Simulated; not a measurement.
Results of a calculation; reference values are marked as such.
Dispersion coefficients C6 (hartree bohr^6) between ground-configuration atoms and ions, from the Casimir-Polder integral (3/pi) of alpha_A(iw) alpha_B(iw). Code: a radial shooting solver on a logarithmic mesh with Libxc functionals. Model: scalar-relativistic Kohn-Sham, LDA (Slater exchange, Perdew-Wang correlation), spin-polarised, spherical densities, finite nucleus; open shells are filled with parallel spins first (spin-orbit coupling, left out, can overturn this in heavy ions); Fermi nuclear charge, rms radius of each element as measured or else 0.836 A^(1/3) + 0.57 fm. Response by self-consistent Sternheimer equations with the Hartree and adiabatic LDA kernel, the relativistic mass of each level held fixed and spin-orbit coupling left out. For heavy and open-shell atoms this level of theory can miss by tens of per cent.

C6     Hs2+   Pa2+     Rh    Yb+   Mn3+    Bi+
Hs2+  155.9
Pa2+  163.3  172.5
Rh    244.8  265.4  453.6
Yb+   223.1  244.2  428.0  408.4
Mn3+  26.83  27.63  37.19  33.46  5.211
Bi+   195.0  206.4  326.7  300.9  31.69  250.9

Static polarisabilities (bohr^3): Hs2+ ([Rn] 5f14 6d5 7s1) 17.74, Pa2+ ([Rn] 5f2 6d1) 23.58, Rh ([Kr] 4d8 5s1) 51.34, Yb+ ([Xe] 4f14 6s1) 54.05, Mn3+ ([Ar] 3d4) 2.082, Bi+ ([Hg] 6p2) 27.21. The combination rule 2 Ca Cb / ((alpha_b/alpha_a) Ca + (alpha_a/alpha_b) Cb) gives 28.18 for Mn3+-Yb+, against 33.46 from the integral.

Run times: 6 timed runs behind this took 1.6 to 6.4 s of wall time each (median 4.4 s), on one thread (processor not recorded).
